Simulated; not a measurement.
Reactions of C₆H₁₄O (`CCCCC(C)O`).

Computed with an electronic-structure code on PBE0-D4/def2-TZVP structures; ΔE is electronic, products minus reactants. CCSD(T)/CBS adds triple-zeta CCSD(T) − MP2 to the extrapolated MP2 energy (def2 sets, frozen cores). This one scheme is used for every species. Triplets are unrestricted, without spin–orbit coupling. def2 core potentials past Kr. For W outer-core shells are correlated without core-valence functions, which leaves a few kJ/mol of doubt a bond. One conformer a species, not always the lowest.

Order these by ΔE at CCSD(T)/CBS, lowest first. (An estimate is asked.)
A. `CCCCC(C)O` + `F[SiH](S)S` → `CS[SiH](F)S` + `CCCCCO`
B. `CCCCC(C)O` + `[O]=[W]([OH])([OH])=[S]` → `C[O][W](=[O])([OH])=[S]` + `CCCC(C)O`
C. `CCCCC(C)O` → `[CH2]` (triplet) + `CCCC(C)O`
D. `CCCCC(C)O` + H₂ → `CCC(C)O` + `CC`
E. `CCCCC(C)O` + H–F → `CF` + `CCCCCO`
F. `CCCCC(C)O` + HCl → `CCCCC(C)Cl` + H₂O
G. `CCCCC(C)O` + `B1CCN1` → `CN1BCC1` + `CCCC(C)O`
H. `CCCCC(C)O` → `CC(C)C(C)(C)O`

D (-60.3 kJ/mol), F (-29.7 kJ/mol), H (-16.5 kJ/mol), G (+14.6 kJ/mol), A (+25.7 kJ/mol), B (+42.5 kJ/mol), E (+74.3 kJ/mol), C (+435.2 kJ/mol).

Largest T1 diagnostic: 0.023, for `[O]=[W]([OH])([OH])=[S]`.

Wall times of runs on species here: PBE0-D4/def2-TZVP vibrational analysis (14 runs), 0.15 s to 4.3 min each. They ran on 2 to 4 threads of various AMD EPYC, Arm Neoverse and Intel Xeon processors (where recorded). Some shared hosts; development build.
